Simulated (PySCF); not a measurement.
Computed properties of In2(mu-F)2(F)4 (F₆In₂), SMILES [F][In]([F])[F].[F][In]([F])[F] (of the two monomers; the molecule is their bridged dimer), neutral, multiplicity 1

In2(mu-F)2(F)4 (F6In2), SMILES [F][In]([F])[F].[In]([F])([F])[F] (of the two monomers; the molecule is their bridged dimer), neutral, multiplicity 1. The structure is a stationary point at B3LYP-D3(BJ)/def2-SVP. The isomer is the one that the SMILES or the coordinates give; other isomers of the formula were not compared. The def2 effective core potentials stand for the cores of In; spin–orbit coupling is left out. The values are those of a single conformer. All values are computed for the isolated molecule unless a solvent is named; none is compared with measurement here.

**Structure.** The optimised structure has D2h symmetry. All 18 harmonic modes at B3LYP-D3(BJ)/def2-SVP (PySCF) are real, so it is a minimum.

**Vibrations.** The strongest infrared lines (harmonic, unscaled, degenerate partners summed) lie at 460 cm⁻¹ (207 km/mol, F 87 %, In 13 %), 665 cm⁻¹ (114 km/mol, F 78 %, In 22 %), 391 cm⁻¹ (81 km/mol, F 84 %, In 16 %). The softest mode is at 37 cm⁻¹ and the zero-point energy is 7.7 kcal/mol.

**Electronic structure.** r2SCAN/def2-TZVP (PySCF) places the frontier levels at -9.82 and -4.57 eV, a gap of 5.25 eV, and gives a dipole moment of 0.00 D.

**Excitations.** TDA-ωB97X/def2-SVPD (PySCF) has S1 at 6.62 eV (187 nm, f = 0.000, dark); the most intense of the 6 singlets computed lies at 6.73 eV (f = 0.14). T1 (TDA) is at 6.13 eV, 0.49 eV under S1. No vertical singlet excitation falls in the visible range (under 3.1 eV).
